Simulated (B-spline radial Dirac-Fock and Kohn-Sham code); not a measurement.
## Run log: Lr

ΔSCF core binding energies without Breit or QED terms, calculated with a radial finite-basis atomic code.

Input (task.json):

```json
{"items": [{"Z": 103, "q": 0, "cfg": [[1, 0, 2], [2, 0, 2], [2, 1, 6], [3, 0, 2], [3, 1, 6], [3, 2, 10], [4, 0, 2], [4, 1, 6], [4, 2, 10], [4, 3, 14], [5, 0, 2], [5, 1, 6], [5, 2, 10], [5, 3, 14], [6, 0, 2], [6, 1, 6], [7, 0, 2], [7, 1, 1]], "A": 266, "rrms": 5.9465, "do": "settings", "holes": ["K", "L3", "M5"],
  "settings": [{"rel": "dirac", "method": "hf", "nuc": "fermi", "radius_factor": 1.0, "rmax": 45.0, "h": 0.3, "order": 8, "points": 10, "c_factor": 1.0, "maxit": 60, "damp": 0.8, "ndamp": 3, "tol": 1e-08}]}]}
```

Command: `python xray2_run.py task.json out`

Ground-state iterations:

```
iter   energy (Ha)        error
   1   -37702.33175647  5.89e+00
   2   -37704.97801119  3.96e-01
   3   -37706.35245835  2.63e-01
   4   -37706.72388849  1.92e-01
   5   -37706.71436434  1.03e-01
   6   -37706.87571860  4.56e-02
   7   -37706.90951692  5.69e-03
   8   -37706.91008200  1.58e-04
   9   -37706.91008306  4.45e-05
  10   -37706.91008317  8.20e-06
  11   -37706.91008318  1.68e-06
  12   -37706.91008318  6.28e-08
```

The ground state converged in 12 iterations, with total energy -37706.91008 Ha, virial ratio 1.76048 and highest orbital energy -3.52 eV. ΔSCF binding energies: K (1s) 154068.9 eV, L3 (2p3/2) 22450.8 eV, M5 (3d5/2) 4895.9 eV.
